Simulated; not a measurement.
Ti(C5H4F)Cl3 (C₅H₄Cl₃FTi). Charge 0, multiplicity 3. Geometry PBE-D4/def2-SVP, that of the neutral singlet; atoms count from 1.

Cartesian coordinates in Å:
```
Ti 1.1185 0.3359 0.4694
C -1.1743 -0.4127 0.7373
F -1.6982 -0.6421 1.9359
C -1.1849 0.8415 0.0674
C -0.5108 0.6470 -1.1752
C -0.0847 -0.7138 -1.2490
C -0.4811 -1.3750 -0.0506
H -1.6116 1.7717 0.4555
H -0.3127 1.4234 -1.9234
H 0.4965 -1.1612 -2.0630
H -0.2794 -2.4117 0.2376
Cl 1.0558 2.1878 1.6816
Cl 2.7432 0.6890 -0.9932
Cl 1.9237 -1.1799 1.8698
```

At PBE0-D4/def2-TZVP a singlet of charge 0 lies 2.79 eV below the triplet at the same geometry.

(1) Estimate the Mulliken populations from the PBE0/def2-TZVP orbitals of the program.

(2) Where does the spin sit?

(3) And the Mayer bond orders between heavy atoms (over 0.3)?

Answers

(1) 
```tsv
atom	charge (e)	spin (α − β)	d electrons
Ti1	0.60	0.94	2.58
C2	0.44	0.34	–
F3	-0.12	0.05	–
C4	-0.24	0.00	–
C5	-0.11	0.14	–
C6	-0.08	0.28	–
C7	-0.24	-0.12	–
H8	0.19	0.00	–
H9	0.18	-0.01	–
H10	0.19	-0.01	–
H11	0.18	0.00	–
Cl12	-0.34	0.14	–
Cl13	-0.30	0.23	–
Cl14	-0.36	0.00	–
```
Mulliken values depend strongly on the basis.

(2) Summed by element: Ti 0.94, C 0.64, F 0.05, H -0.01, Cl 0.38, of 2 unpaired in all. Largest on single atoms: Ti1 0.94, C2 0.34, C6 0.28.

(3) Ti1–Cl12 0.99 (2.21 Å); Ti1–Cl13 0.96 (2.21 Å); Ti1–Cl14 1.06 (2.22 Å); C2–F3 1.18 (1.33 Å); C2–C4 1.16 (1.42 Å); C2–C7 1.22 (1.42 Å); C4–C5 1.38 (1.43 Å); C5–C6 1.12 (1.43 Å); C6–C7 1.32 (1.42 Å).
